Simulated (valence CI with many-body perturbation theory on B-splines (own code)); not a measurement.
A CI+MBPT run for Ts53+

Computed by valence CI with perturbative core correlation (CI+MBPT): four valence electrons over a frozen Dirac-Fock core [Kr] 4d10 4f14, radial functions for each j: 6 s, 6 p, 5 d, 3 f, 1 g, with the two-electron term Σ2, the three-electron term Σ3, Breit, model QED; selected single and double excitations, second order for the rest, scaled by the run's own slope (own B-spline code, finite nucleus).

Command, and the settings that its task file holds:

```sh
python run_cv.py task.json out
```

```
atom Ts  Z=117  mass_number=294  rms_radius_fm=6.1289
core [Kr] 4d10 4f14
valence 5s2 5p2
avg = 1
basis = S
breit = 1
cap = 10000
capref = 1200
cscale = 1
de = 0.0
dress = 0
eps = 2e-08
extrap = 1
h = 0.27
hh = 1
l2 = 3
lcore = 6
maxit = 60
n2 = 5
natural = 1
nlev = 20
nno = [3, 3, 3, 2, 1]
nroot = 26
nsp = [3, 3, 2, 1, 0]
pt2 = 1
qed = 1
rpa = 1
s1 = 0
s2 = 1
s3 = 1
screen = 1
tol = 2e-05
whole = 1
```

It took 42 s on 1 thread of Intel(R) Xeon(R) 6975P-C (Granite Rapids) (shared host).

Log. The first blocks belong to the next ion, which gives the ionisation energy. Fields: 2J, parity (1 odd), roots, reference size, generating configurations, candidates as configurations/state functions, variational space P, stored matrix elements, Davidson steps; e2 is the range of second-order energies in hartree. The first line gives the box (bohr), its intervals, the orbitals and the steps of their self-consistent field. Window is the range of levels sought, series limit the energy at which the first omitted orbital would enter, core excitation an estimate of the first excitation out of the core, left out the lowest levels not solved, and shifts from estimates the range by which levels moved from their first estimate, all in cm⁻¹.

```
rmax 2.8 intervals 56 orbitals 36 references ['5s2 5p2', '5s2 5p 5d', '5s 5p3', '5s2 5p 5f', '5s2 5d2'] scf 3 t 0.9
2J=1 par=1 roots 2 ref 34 generators 2 cand 654/942 P 543/798 nnz 0 it 0
2J=1 par=1 roots 2 ref 34 generators 5 cand 827/1249 P 637/930 nnz 0 it 0
   second order: generators 9 cand 733/1117 e2 -0.00000 -0.00000
reference levels 381, estimated 7, window 3398211 1/cm; series limit 8744225, core excitation 4247764
2J=0 par=0 roots 1 ref 16 generators 1 cand 37/43 P 379/449 nnz 0 it 0
2J=0 par=0 roots 1 ref 16 generators 1 cand 20/23 P 394/467 nnz 0 it 0
   second order: generators 6 cand 2504/4207 e2 -0.00005 -0.00005
2J=2 par=0 roots 1 ref 27 generators 1 cand 524/1581 P 636/1831 nnz 0 it 3
2J=2 par=0 roots 1 ref 27 generators 3 cand 2066/8898 P 792/2364 nnz 0 it 4
   second order: generators 7 cand 2591/10975 e2 -0.00001 -0.00001
2J=4 par=0 roots 1 ref 34 generators 1 cand 555/2162 P 714/2204 nnz 0 it 3
2J=4 par=0 roots 1 ref 34 generators 5 cand 2326/12442 P 894/2918 nnz 1.4e+06 it 5
   second order: generators 12 cand 3954/21984 e2 -0.00002 -0.00002
left out: unestimated 4973438, estimated 3922299, shifts from estimates -3 to 2
operators 4.3
```

The Davidson iterations converged. The settings are bad on purpose, so the numbers may not be properties of the ion.

No measured spectrum was set against this ion. As an estimate, large intervals hold to a few tenths of a per cent, small ones and those within an open d or f shell to about a per cent. The list stops below the first excitations out of the core. Only levels of the ground parity were solved; by the run's estimate the other parity begins above the list, which can be wrong where configurations are misplaced. The start configuration was taken from a lighter ion of the sequence.

```
Valence energy                            : -428.3148 hartree
Ionisation energy                         : 2765.8 eV
Reference configurations for the orbitals : 5s2 5p2, 5s2 5p 5d, 5s 5p3, 5s2 5p 5f, 5s2 5d2
Radial orbitals                           : 36
Box radius                                : 2.765 bohr
Largest variational space                 : 2918
Lowest levels                             : (5s^2 5p1/2^2) J=0 0, (5s^2 5p1/2 5p3/2) J=1 2926100, (5s^2 5p1/2 5p3/2) J=2 2954900 cm⁻¹
```

Levels are named by their leading jj configuration (3d3/2^4 stands for four electrons in 3d with j = 3/2), which in mixed levels can hold well under half, so a name can repeat and another be missing.
